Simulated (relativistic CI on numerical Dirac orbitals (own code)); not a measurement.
Electric-dipole lines of Md33+

Method of calculation: Dirac-Coulomb-Breit CI, orbitals from a KLI potential per configuration, model QED (radiative potential, 1s self-energy scaled to tabulated hydrogen-like ionisation energies), unscaled Slater integrals (own radial code, finite nucleus).

Configurations in the expansion (outside the closed core [Kr] 4d10 4f14): 5s2 5p6, 5s2 5p5 5d, 5s 5p6 5d, 5s2 5p5 5f, 5s2 5p5 5g, 5s 5p6 5f, 5s2 5p5 6s, 5s 5p6 5g, 5p6 5d2, 5p5 5d3, 5p5 5d2 5f, 5p5 5d2 5g, 5p5 5d2 6s. Double excitations out of closed p, d and f shells are left out; levels of such configurations are missing from the list, as are those of other unlisted configurations, and high levels can miss mixing partners.

```tsv
λ vac (Å)	Lower	Upper	A (s⁻¹)	log gf	S velocity/length
46.038	5s2 5p6 1S_0 [1]	5s2 5p5 5d 1P°_1 [11]	3.94e+12	0.57	0.78
54.864	5s2 5p5 5d 3P°_1 [3]	5s 5p6 5d 3D_1 [22]	1.42e+12	0.28	0.83
55.058	5s2 5p5 5d 3F°_3 [4]	5s 5p6 5d 3D_2 [23]	1.52e+12	0.54	0.95
55.301	5s2 5p5 5f 3G_5 [18]	5s 5p6 5f 3F°_4 [44]	1.38e+12	0.75	0.88
55.321	5s2 5p5 5d 3F°_4 [6]	5s 5p6 5d 3D_3 [26]	1.36e+12	0.64	0.99
55.348	5s2 5p5 5f 3G_4 [16]	5s 5p6 5f 3F°_3 [42]	1.40e+12	0.65	0.89
64.905	5s2 5p5 5d 3F°_2 [10]	5s2 5p5 5f 3G_3 [28]	1.10e+12	0.69	0.96
65.129	5s2 5p5 5d 3D°_2 [5]	5s2 5p5 5f 3F_3 [17]	8.32e+11	0.57	0.94
65.400	5s2 5p5 5d 3F°_3 [4]	5s2 5p5 5f 3G_4 [16]	1.07e+12	0.79	0.99
70.797	5s2 5p5 5d 3P°_2 [12]	5s2 5p5 5f 3D_3 [30]	1.03e+12	0.73	0.85
71.199	5s 5p6 5d 3D_3 [26]	5s 5p6 5f 3F°_4 [44]	9.73e+11	0.82	0.91
71.232	5s2 5p5 5d 3F°_4 [6]	5s2 5p5 5f 3G_5 [18]	9.24e+11	0.89	0.99
71.407	5s2 5p5 5d 1D°_2 [7]	5s2 5p5 5f 1F_3 [19]	7.01e+11	0.57	0.90
71.436	5s2 5p5 5d 3F°_3 [13]	5s2 5p5 5f 3G_4 [31]	9.22e+11	0.80	0.96
71.614	5s2 5p5 5d 3D°_3 [8]	5s2 5p5 5f 3F_4 [20]	8.43e+11	0.77	0.94
73.227	5s2 5p6 1S_0 [1]	5s2 5p5 5d 1P°_1 [9]	1.32e+12	0.50	0.69
77.089	5s2 5p5 5f 3G_4 [16]	5s2 5p5 5g 3H°_5 [35]	7.33e+11	0.86	1.05
79.205	5s2 5p5 5f 3G_5 [18]	5s2 5p5 5g 3H°_6 [34]	7.07e+11	0.94	1.06
79.302	5s2 5p5 5f 3G_4 [31]	5s2 5p5 5g 3H°_5 [47]	7.08e+11	0.87	1.02
79.406	5s2 5p5 5f 3F_4 [20]	5s2 5p5 5g 3G°_5 [38]	6.75e+11	0.85	1.00
```

Terms are leading LS components. Brackets give the number of a level in order of energy, since labels repeat. The list gives strong lines, with weight on those to low levels, among the lowest 200 of 1252 levels, so that lines to higher ones, which can be the strongest, are missing. Levels whose partners in the same complex of configurations lie outside the list can be far off, and so can their lines. Rates are taken at the computed energies, electric ones in the length gauge. A velocity-to-length ratio far from 1 marks an uncertain rate.

At this charge energies of transitions that change n are usually good to better than 1 %, and those within a shell (Δn = 0) to a few per cent.

LS names give the leading component of a level, which can be under half, so a name can repeat, a term be missing and a line seem to break the LS rules.

Time and hardware: the run behind this needed 2.3 s on one thread of Arm Neoverse N1. The host was shared, so the time is rough.
